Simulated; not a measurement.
The numbers below are computed, except where a source is named.
Db10+, configuration [Rn] 5f9.

Level of theory: scalar-relativistic Kohn-Sham, LB94 model potential, spin-polarised, spherical densities, finite nucleus; open shells are filled with parallel spins first (spin-orbit coupling, left out, can overturn this in heavy ions); Fermi nuclear charge, rms radius 5.96 fm (estimated from 0.836 A^(1/3) + 0.57 fm) (a radial shooting solver on a logarithmic mesh with Libxc functionals).

Energy parts (eV):
part                   energy
kinetic            1353728.18
electron-nucleus  -2783822.69
Hartree             373606.81
(The LB94 potential has no energy functional, so no total or exchange-correlation energy is given.)

Orbitals (lengths in bohr, moments of r in powers of bohr; <r^-3> diverges for s and p1/2):
orbital  occ.  eigenvalue (eV)  <r^-3>       <r^4>
1s up       1        -162298.9       -   9.259e-08
1s down     1        -162298.9       -   9.259e-08
2s up       1        -32209.08       -  0.00001177
2s down     1        -32209.12       -  0.00001177
2p up       3        -25286.42   85850  0.00001267
2p down     3        -25286.46   85850  0.00001267
3s up       1        -8615.181       -   0.0004151
3s down     1        -8614.857       -   0.0004150
3p up       3        -6749.152   21960   0.0005613
3p down     3        -6748.695   21960   0.0005611
3d up       5        -5453.781    2113   0.0004444
3d down     5        -5453.473    2113   0.0004442
4s up       1        -2502.806       -    0.007914
4s down     1        -2501.925       -    0.007923
4p up       3        -1898.454    6156     0.01195
4p down     3        -1897.927    6149     0.01197
4d up       5        -1405.262   554.8     0.01452
4d down     5        -1404.795   554.0     0.01453
4f up       7        -923.3459   130.0     0.01384
4f down     7        -922.6182   129.8     0.01386
5s up       1        -741.4045       -      0.1194
5s down     1        -740.8066       -      0.1187
5p up       3        -541.5600    1698      0.2061
5p down     3        -540.1518    1711      0.2043
5d up       5        -366.1444   133.1      0.3568
5d down     5        -364.0601   134.5      0.3531
5f up       7        -201.7563   22.05      0.8814
5f down     2        -199.1202   22.37      0.8797
6s up       1        -252.8907       -       1.905
6s down     1        -249.8265       -       1.928
6p up       3        -194.5723   398.9       3.729
6p down     3        -192.0437   391.4       3.817

The highest occupied level is 6p down at -192.04 eV. For comparison, the ionisation energy in NIST's Atomic Spectra Database is 196 eV (theoretical). In exact Kohn-Sham theory the highest level is minus the ionisation energy, but local and semilocal functionals leave it too shallow, through self-interaction and a potential that decays too fast; potentials with the right tail come closer. The spin density at the nucleus is -51.2 e/bohr^3 (1s -0.1, 2s 2.9, 3s -47.8, 4s 79.5, 5s -133.5, 6s 47.7). Summed over all electrons, <r^2> = 30.04 bohr^2, which gives a Langevin (diamagnetic) susceptibility term of -23.8 x 10^-6 cm^3/mol. The density falls to 0.001 e/bohr^3 at r = 2.52 bohr.

Cost: the run behind this needed 0.43 s (wall time) on one thread (processor not recorded).
